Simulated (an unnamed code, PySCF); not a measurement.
Gas-phase reaction R1 + R2 → P1, each structure at its B3LYP-D3(BJ)/def2-TZVP stationary point, reached from a drawn start (curvature not checked).
P1, H6O4Si (SMILES O.O[SiH](O)O) (charge 0, multiplicity 1):
```json
[
 {"atom": "O", "x (Å)": "0.7146", "y (Å)": "-0.6171", "z (Å)": "-0.7385"},
 {"atom": "Si", "x (Å)": "0.0357", "y (Å)": "-0.8483", "z (Å)": "0.7676"},
 {"atom": "O", "x (Å)": "-0.5645", "y (Å)": "0.5959", "z (Å)": "1.1961"},
 {"atom": "O", "x (Å)": "-1.1029", "y (Å)": "-2.0256", "z (Å)": "0.7314"},
 {"atom": "H", "x (Å)": "0.9647", "y (Å)": "-1.4013", "z (Å)": "-1.2343"},
 {"atom": "H", "x (Å)": "1.0499", "y (Å)": "-1.3443", "z (Å)": "1.7055"},
 {"atom": "H", "x (Å)": "-0.4581", "y (Å)": "1.3270", "z (Å)": "0.5580"},
 {"atom": "H", "x (Å)": "-1.9833", "y (Å)": "-1.7924", "z (Å)": "0.4239"},
 {"atom": "O", "x (Å)": "0.0780", "y (Å)": "2.1090", "z (Å)": "-1.0529"},
 {"atom": "H", "x (Å)": "0.4648", "y (Å)": "1.2528", "z (Å)": "-1.3035"},
 {"atom": "H", "x (Å)": "0.8011", "y (Å)": "2.7441", "z (Å)": "-1.0533"}
]
```
R1, H4O3Si (SMILES O[SiH](O)O) (charge 0, multiplicity 1, Z-matrix in Å and degrees):
```
Si
O 1 1.6356
H 2 0.9601 1 119.08
O 1 1.6357 2 108.66 3 -171.31
H 4 0.9601 1 119.08 2 -53.42
O 1 1.6357 2 108.65 3 -53.24
H 6 0.9601 1 119.08 2 -171.54
H 1 1.4771 2 110.28 3 67.73
```
R2: H2O (SMILES O), charge 0, multiplicity 1.

```
level                                                                 reaction energy (eV)  minus MP2/CBS(aug-cc-pV(T+d)Z, aug-cc-pV(Q+d)Z) + ΔCCSD(T)/aug-cc-pV(T+d)Z
--------------------------------------------------------------------  --------------------  --------------------------------------------------------------------------
HF/aug-cc-pV(D+d)Z                                                                  -0.274                                                                       0.167
HF/aug-cc-pV(Q+d)Z                                                                  -0.230                                                                       0.211
BLYP-D4/def2-TZVPPD                                                                 -0.445                                                                      -0.005
r2SCAN-D3(BJ)/def2-TZVPPD                                                           -0.459                                                                      -0.019
r2SCAN-D4/def2-TZVPPD                                                               -0.457                                                                      -0.017
B97M-V/def2-TZVPPD                                                                  -0.414                                                                       0.026
B3LYP-D4/def2-TZVPPD                                                                -0.446                                                                      -0.006
BHLYP/def2-TZVPPD                                                                   -0.386                                                                       0.054
MP2/aug-cc-pV(T+d)Z                                                                 -0.455                                                                      -0.014
MP2/aug-cc-pV(Q+d)Z                                                                 -0.444                                                                      -0.004
SCS-MP2/aug-cc-pV(Q+d)Z                                                             -0.396                                                                       0.044
CCSD/aug-cc-pV(T+d)Z                                                                -0.418                                                                       0.022
CCSD(T)/aug-cc-pV(T+d)Z                                                             -0.455                                                                      -0.015
MP2/CBS(aug-cc-pV(T+d)Z, aug-cc-pV(Q+d)Z) + ΔCCSD(T)/aug-cc-pV(T+d)Z                -0.440                                                                       0.000
```

 The comparison column counts from a level with limits of its own.

P less R. No zero-point or thermal terms. One arrangement of each flexible species, with no search for the lowest. No counterpoise correction.

Frozen-core correlation throughout. CBS: X⁻³ extrapolation of the correlation energy, Hartree–Fock from the larger set.

Programs: unnamed code (Gaussian orbitals); PySCF for the D3/D4 terms. No computed number here is a measurement.

The unnamed code is a quantum-chemistry and plane-wave program.
